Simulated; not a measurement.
`[CH3][SnH]([Cl])[O][SiH3]` + H₂O → `[CH3][SnH]([OH])[Cl]` + `O[SiH3]` at 298.15 K and 1 bar (formal hydrolysis of the Sn–O bond).

Computed with an electronic-structure code on PBE0-D4/def2-TZVP structures; ΔE is electronic, products minus reactants. CCSD(T)/CBS adds triple-zeta CCSD(T) − MP2 to the extrapolated MP2 energy (def2 sets, frozen cores). This one scheme is used for every species. Elements past krypton have def2 core potentials. For Sn outer-core shells are correlated without core-valence functions, which leaves a few kJ/mol of doubt a bond. One conformer a species, not always the lowest.

```csv
species,CCSD(T)/CBS energy (Eh),H − E (kJ/mol),S (J/(mol·K))
`[CH3][SnH]([Cl])[O][SiH3]`,-1080.43028,221.0,436.4
H₂O,-76.37941,66.4,188.7
`[CH3][SnH]([OH])[Cl]`,-790.11028,172.6,371.1
`O[SiH3]`,-366.69042,113.5,257.8
```

H − E and S are ideal-gas, rigid-rotor, harmonic terms from PBE0-D4/def2-TZVP, for one conformer and one mirror image of each species. 1 Eh = 2625.50 kJ/mol, R = 8.31446 J/(mol·K).

By hand: ΔE, ΔH, ΔS and ΔG.

ΔE = (-790.11028) + (-366.69042) − (-1080.43028) − (-76.37941) = 0.00899 Eh = 23.6 kJ/mol. Δ(H − E) = 172.6 + 113.5 − 221.0 − 66.4 = -1.3, so ΔH = 22.3 kJ/mol. ΔS = 371.1 + 257.8 − 436.4 − 188.7 = 3.8 J/(mol·K). ΔG = 22.3 − 298.15 × (3.8)/1000 = 21.2 kJ/mol.

By hand: the equilibrium constant, and the temperature at which ΔG would vanish if ΔH and ΔS stayed fixed.

log₁₀ K = −ΔG/(RT ln 10) = -3.7. ΔG = 0 at ΔH/ΔS = 5868 K, far beyond where these terms or the molecules hold.

The number of gas molecules stays the same, so ΔS is small and ΔH decides. A doubt of 5 kJ/mol in ΔE shifts log₁₀ K by 0.9 here. Other conformers and mirror images would add mixing entropy, several J/(mol·K) or more a flexible species. Modes under 60 cm⁻¹, often nearly free rotors, make the harmonic entropy too high. These are equilibria of isolated gas molecules and say nothing of rates. Largest T1 diagnostic: 0.012 (customary marks: 0.02 for closed shells, 0.045 for open ones).

Wall times of runs on species here (3 to 12 atoms): PBE0-D4/def2-TZVP relaxation (4 runs), 0.8 s to 2.2 min each on 2 to 4 threads, plus one NVIDIA H100 GPU for one of the runs; PBE0-D4/def2-TZVP vibrational analysis (4 runs), 0.8 s to 2.4 min each on 2 to 4 threads, plus one NVIDIA H100 GPU for one of the runs. They ran on AMD EPYC 7R13 or Arm Neoverse V1 (where recorded). Some hosts and some GPUs were shared, so the times are rough. The program was a development build.
